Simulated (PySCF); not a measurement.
Job file and geometry (Å, from GFN2-xTB) of an NMR shielding run on `CC(=O)[C@H]1CS[CH2][GeH2][S]1`, C₅H₁₀GeOS₂, GIAO PBE0/pcSseg-1 NMR shielding, non-relativistic, gas phase (PySCF); density fitting, a coarse starting grid and PySCF grid level 2 are the driver's defaults:

```
$ OMP_NUM_THREADS=1 python probes_run.py task.json out

{"job": {"kind": "nmr", "xc": "PBE0", "basis": "pcSseg-1"}, "charge": 0, "multiplicity": 1}
C     -2.691536     0.515830    -0.388405
C     -1.203966     0.352327    -0.443173
O     -0.452530     1.202329    -0.871053
C     -0.657363    -0.934122     0.120565
C      0.397451    -1.582854    -0.784523
S      2.136312    -1.551222    -0.255556
C      2.441128     0.234340    -0.354505
Ge     1.410514     1.146322     1.093693
S     -0.095182    -0.352514     1.775549
H     -3.039969     0.336593     0.626670
H     -2.974733     1.516206    -0.705944
H     -3.159685    -0.220277    -1.040953
H     -1.453663    -1.644585     0.344972
H      0.181956    -2.644518    -0.898628
H      0.368606    -1.104362    -1.766244
H      2.173695     0.583656    -1.349401
H      3.509806     0.360101    -0.202085
H      2.276335     1.294441     2.328751
H      0.823022     2.501561     0.777973
```

Question: What does the program print?

Answer: 
```
coarse grid: 75848 points
cycle   1  E = -3143.8689661079  dE =  5.711e-01  |g| = 1.151e+00  |ddm| = 4.258e+00
cycle   2  E = -3143.4710282765  dE =  3.979e-01  |g| = 1.822e+00  |ddm| = 2.497e+00
cycle   3  E = -3144.0016829498  dE = -5.307e-01  |g| = 4.274e-01  |ddm| = 2.041e+00
cycle   4  E = -3144.0340868939  dE = -3.240e-02  |g| = 8.868e-02  |ddm| = 4.002e-01
cycle   5  E = -3144.0351249034  dE = -1.038e-03  |g| = 1.697e-02  |ddm| = 9.440e-02
cycle   6  E = -3144.0351864894  dE = -6.159e-05  |g| = 5.870e-03  |ddm| = 2.681e-02
cycle   7  E = -3144.0351950759  dE = -8.587e-06  |g| = 1.670e-03  |ddm| = 8.649e-03
final grid: 157504 points
cycle   8  E = -3144.0352257113  dE =  7.070e-07  |g| = 2.635e-03  |ddm| = 5.427e-03
cycle   9  E = -3144.0352227176  dE =  2.994e-06  |g| = 4.563e-03  |ddm| = 6.841e-03
cycle  10  E = -3144.0352273213  dE = -4.604e-06  |g| = 4.713e-04  |ddm| = 4.124e-03
cycle  11  E = -3144.0352273703  dE = -4.900e-08  |g| = 6.338e-05  |ddm| = 5.193e-04
cycle  12  E = -3144.0352273712  dE = -9.059e-10  |g| = 1.255e-05  |ddm| = 7.959e-05
converged SCF energy = -3144.0352273712

GIAO shielding tensors (ppm)
atom      isotropic    diamagn.    paramagn.     s11        s22        s33       span
  0 C      155.727     251.133     -95.406    132.700    142.343    192.138     59.438
  1 C      -21.650     252.360    -274.010   -100.982    -65.965    101.996    202.978
  2 O     -246.002     404.434    -650.436   -746.079   -316.801    324.874   1070.954
  3 C      137.584     254.664    -117.080    115.987    137.622    159.142     43.155
  4 C      149.800     246.967     -97.167    129.077    158.641    161.683     32.606
  5 S      548.931    1054.399    -505.469    462.017    510.182    674.594    212.577
  6 C      164.521     251.395     -86.875    155.421    160.059    178.082     22.660
  7 Ge    1423.371    2754.508   -1331.137   1261.224   1452.587   1556.303    295.078
  8 S      604.353    1057.064    -452.711    453.755    541.000    818.305    364.549
  9 H       28.752      29.392      -0.640     24.407     29.167     32.683      8.276
 10 H       29.679      28.395       1.284     25.436     27.790     35.811     10.375
 11 H       29.560      28.782       0.778     25.679     28.420     34.581      8.901
 12 H       27.988      34.346      -6.358     22.601     26.547     34.815     12.213
 13 H       29.152      29.912      -0.760     21.492     28.084     37.881     16.388
 14 H       29.068      30.393      -1.325     23.006     28.755     35.443     12.437
 15 H       29.650      30.190      -0.540     24.362     27.197     37.390     13.028
 16 H       29.737      29.195       0.542     23.653     26.928     38.631     14.979
 17 H       27.156      28.815      -1.658     20.452     21.371     39.645     19.193
 18 H       26.936      28.904      -1.968     19.923     21.972     38.914     18.991
```

Relativistic effects, spin–orbit coupling among them, are left out; they matter for Ge and for the light atoms bonded to it.

Size and cost of the density-fitted run: 241 basis functions, 78 s wall time on 1 thread of an Arm Neoverse V1, shared host; peak memory 1.1 GiB.
